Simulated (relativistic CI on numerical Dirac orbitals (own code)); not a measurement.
## Line list: Forbidden lines, Es⁷³⁺

These numbers are calculated, not measured: Dirac-Coulomb-Breit CI, orbitals from a KLI potential per configuration, model QED (radiative potential, 1s self-energy scaled to tabulated hydrogen-like ionisation energies), unscaled Slater integrals (own radial code, finite nucleus).

CI space (outside the closed core [Ne]): 3s²3p⁶3d⁸, 3s²3p⁵3d⁹, 3s²3p⁴3d¹⁰, 3s3p⁶3d⁹, 3p⁶3d¹⁰, 3s3p⁵3d¹⁰, 3s²3p⁶3d⁷4s, 3s²3p⁶3d⁷4p, 3s²3p⁴3d⁹4s, 3s²3p⁶3d⁷4d, 3s²3p⁵3d⁸4s, 3s²3p⁶3d⁷4f, 3s²3p⁴3d⁹4p, 3s²3p⁴3d⁹4d, 3s²3p⁵3d⁸4p, 3s²3p⁶3d⁶4s². Levels of other configurations are missing.

| λ vac (nm) | Lower | Upper | Type | A (s⁻¹) | E lower (eV) | E upper (eV) |
| --- | --- | --- | --- | --- | --- | --- |
| 0.34668 | 3s²3p⁶3d⁸ ³F4 [1] | 3s²3p⁶3d⁷4s ¹H5 [53] | E2 | 9.96e+09 | 0.00 | 3576.36 |
| 0.34700 | 3s²3p⁶3d⁸ ³F4 [1] | 3s²3p⁶3d⁷4s ³H6 [51] | E2 | 5.09e+10 | 0.00 | 3573.06 |
| 0.34708 | 3s²3p⁶3d⁸ ³F4 [1] | 3s²3p⁶3d⁷4s ⁵P3 [50] | E2 | 1.96e+10 | 0.00 | 3572.17 |
| 0.34777 | 3s²3p⁶3d⁸ ³F4 [1] | 3s²3p⁶3d⁷4s ³F4 [47] | E2 | 2.16e+10 | 0.00 | 3565.13 |
| 0.34810 | 3s²3p⁶3d⁸ ¹D2 [2] | 3s²3p⁶3d⁷4s ³P1 [52] | E2 | 4.20e+10 | 13.72 | 3575.42 |
| 0.34814 | 3s²3p⁶3d⁸ ³F4 [1] | 3s²3p⁶3d⁷4s ⁵F5 [46] | E2 | 3.78e+10 | 0.00 | 3561.33 |
| 0.34856 | 3s²3p⁶3d⁸ ³F4 [1] | 3s²3p⁶3d⁷4s ³F3 [45] | E2 | 1.91e+10 | 0.00 | 3557.01 |
| 0.34859 | 3s²3p⁶3d⁸ ¹D2 [2] | 3s²3p⁶3d⁷4s ³D1 [49] | E2 | 4.80e+09 | 13.72 | 3570.50 |
| 0.34859 | 3s²3p⁶3d⁸ ¹D2 [2] | 3s²3p⁶3d⁷4s ⁵P2 [48] | E2 | 2.72e+10 | 13.72 | 3570.41 |
| 0.34892 | 3s²3p⁶3d⁸ ³F4 [1] | 3s²3p⁶3d⁷4s ⁵F4 [44] | E2 | 1.80e+10 | 0.00 | 3553.41 |
| 0.35027 | 3s²3p⁶3d⁸ ¹D2 [2] | 3s²3p⁶3d⁷4s ⁵F4 [44] | E2 | 1.09e+10 | 13.72 | 3553.41 |
| 0.35168 | 3s²3p⁶3d⁸ ¹S0 [3] | 3s²3p⁶3d⁷4s ⁵P2 [48] | E2 | 6.42e+09 | 44.97 | 3570.41 |
| 0.37344 | 3s²3p⁶3d⁸ ³F4 [1] | 3s²3p⁶3d⁷4s ¹D2 [35] | E2 | 3.21e+10 | 0.00 | 3320.10 |
| 0.37381 | 3s²3p⁶3d⁸ ³F4 [1] | 3s²3p⁶3d⁷4s ³D3 [34] | E2 | 4.65e+10 | 0.00 | 3316.81 |
| 0.37467 | 3s²3p⁶3d⁸ ³F3 [4] | 3s²3p⁶3d⁷4s ¹H5 [53] | E2 | 2.11e+10 | 267.18 | 3576.36 |
| 0.37477 | 3s²3p⁶3d⁸ ³F3 [4] | 3s²3p⁶3d⁷4s ³P1 [52] | E2 | 5.05e+10 | 267.18 | 3575.42 |
| 0.37498 | 3s²3p⁶3d⁸ ¹D2 [2] | 3s²3p⁶3d⁷4s ¹D2 [35] | E2 | 4.55e+10 | 13.72 | 3320.10 |
| 0.37509 | 3s²3p⁶3d⁸ ³F4 [1] | 3s²3p⁶3d⁷4s ³P2 [32] | E2 | 3.73e+10 | 0.00 | 3305.50 |
| 0.37514 | 3s²3p⁶3d⁸ ³F3 [4] | 3s²3p⁶3d⁷4s ⁵P3 [50] | E2 | 8.62e+09 | 267.18 | 3572.17 |
| 0.37533 | 3s²3p⁶3d⁸ ³F3 [4] | 3s²3p⁶3d⁷4s ³D1 [49] | E2 | 1.52e+10 | 267.18 | 3570.50 |
| 0.37534 | 3s²3p⁶3d⁸ ³F3 [4] | 3s²3p⁶3d⁷4s ⁵P2 [48] | E2 | 3.75e+10 | 267.18 | 3570.41 |
| 0.37536 | 3s²3p⁶3d⁸ ¹D2 [2] | 3s²3p⁶3d⁷4s ³D3 [34] | E2 | 6.20e+09 | 13.72 | 3316.81 |
| 0.37594 | 3s²3p⁶3d⁸ ³F3 [4] | 3s²3p⁶3d⁷4s ³F4 [47] | E2 | 5.28e+10 | 267.18 | 3565.13 |
| 0.37615 | 3s²3p⁶3d⁸ ³P2 [5] | 3s²3p⁶3d⁷4s ³P2 [54] | E2 | 6.45e+10 | 281.52 | 3577.62 |
| 0.37638 | 3s²3p⁶3d⁸ ³F3 [4] | 3s²3p⁶3d⁷4s ⁵F5 [46] | E2 | 6.41e+09 | 267.18 | 3561.33 |
| 0.37640 | 3s²3p⁶3d⁸ ¹D2 [2] | 3s²3p⁶3d⁷4s ¹P1 [33] | E2 | 1.08e+11 | 13.72 | 3307.67 |
| 0.37641 | 3s²3p⁶3d⁸ ³P2 [5] | 3s²3p⁶3d⁷4s ³P1 [52] | E2 | 7.46e+09 | 281.52 | 3575.42 |
| 0.37665 | 3s²3p⁶3d⁸ ¹D2 [2] | 3s²3p⁶3d⁷4s ³P2 [32] | E2 | 2.62e+10 | 13.72 | 3305.50 |
| 0.37678 | 3s²3p⁶3d⁸ ³P2 [5] | 3s²3p⁶3d⁷4s ⁵P3 [50] | E2 | 1.08e+10 | 281.52 | 3572.17 |
| 0.37687 | 3s²3p⁶3d⁸ ³F3 [4] | 3s²3p⁶3d⁷4s ³F3 [45] | E2 | 6.52e+10 | 267.18 | 3557.01 |
| 0.37696 | 3s²3p⁶3d⁸ ³F4 [1] | 3s²3p⁶3d⁷4s ³F4 [31] | E2 | 1.03e+11 | 0.00 | 3289.01 |
| 0.37697 | 3s²3p⁶3d⁸ ¹G4 [6] | 3s²3p⁶3d⁷4s ¹H5 [53] | E2 | 8.82e+10 | 287.35 | 3576.36 |
| 0.37697 | 3s²3p⁶3d⁸ ³P2 [5] | 3s²3p⁶3d⁷4s ³D1 [49] | E2 | 1.67e+10 | 281.52 | 3570.50 |
| 0.37728 | 3s²3p⁶3d⁸ ³F3 [4] | 3s²3p⁶3d⁷4s ⁵F4 [44] | E2 | 9.81e+09 | 267.18 | 3553.41 |
| 0.37734 | 3s²3p⁶3d⁸ ¹G4 [6] | 3s²3p⁶3d⁷4s ³H6 [51] | E2 | 9.40e+09 | 287.35 | 3573.06 |
| 0.37758 | 3s²3p⁶3d⁸ ³P2 [5] | 3s²3p⁶3d⁷4s ³F4 [47] | E2 | 2.97e+10 | 281.52 | 3565.13 |
| 0.37759 | 3s²3p⁶3d⁸ ³F4 [1] | 3s²3p⁶3d⁷4s ⁵F5 [30] | E2 | 2.92e+10 | 0.00 | 3283.53 |
| 0.37797 | 3s²3p⁶3d⁸ ³P1 [7] | 3s²3p⁶3d⁷4s ³D1 [49] | E2 | 1.78e+10 | 290.23 | 3570.50 |
| 0.37826 | 3s²3p⁶3d⁸ ¹G4 [6] | 3s²3p⁶3d⁷4s ³F4 [47] | E2 | 2.25e+10 | 287.35 | 3565.13 |
| 0.37852 | 3s²3p⁶3d⁸ ³P2 [5] | 3s²3p⁶3d⁷4s ³F3 [45] | E2 | 6.61e+09 | 281.52 | 3557.01 |
| 0.37854 | 3s²3p⁶3d⁸ ¹D2 [2] | 3s²3p⁶3d⁷4s ³F4 [31] | E2 | 3.74e+10 | 13.72 | 3289.01 |
| 0.37856 | 3s²3p⁶3d⁸ ¹S0 [3] | 3s²3p⁶3d⁷4s ¹D2 [35] | E2 | 4.19e+10 | 44.97 | 3320.10 |
| 0.37870 | 3s²3p⁶3d⁸ ¹G4 [6] | 3s²3p⁶3d⁷4s ⁵F5 [46] | E2 | 4.33e+09 | 287.35 | 3561.33 |
| 0.37894 | 3s²3p⁶3d⁸ ³P2 [5] | 3s²3p⁶3d⁷4s ⁵F4 [44] | E2 | 2.06e+09 | 281.52 | 3553.41 |
| 0.37953 | 3s²3p⁶3d⁸ ³P1 [7] | 3s²3p⁶3d⁷4s ³F3 [45] | E2 | 1.70e+10 | 290.23 | 3557.01 |

Terms are leading LS components. Brackets give the number of a level in order of energy, since labels repeat. The list gives strong lines, with weight on those to low levels, among the lowest 200 of 1385 levels, so that lines to higher ones, which can be the strongest, are missing. Levels whose partners in the same complex of configurations lie outside the list can be far off, and so can their lines. Rates are taken at the computed energies, electric ones in the length gauge.

At this charge energies of transitions that change n are usually good to better than 1 %, and those within a shell (Δn = 0) to a few per cent.

LS names give the leading component of a level, which can be under half, so a name can repeat, a term be missing and a line seem to break the LS rules.

Time and hardware: the run behind this needed 1.6 s of wall time on one thread (processor not recorded).
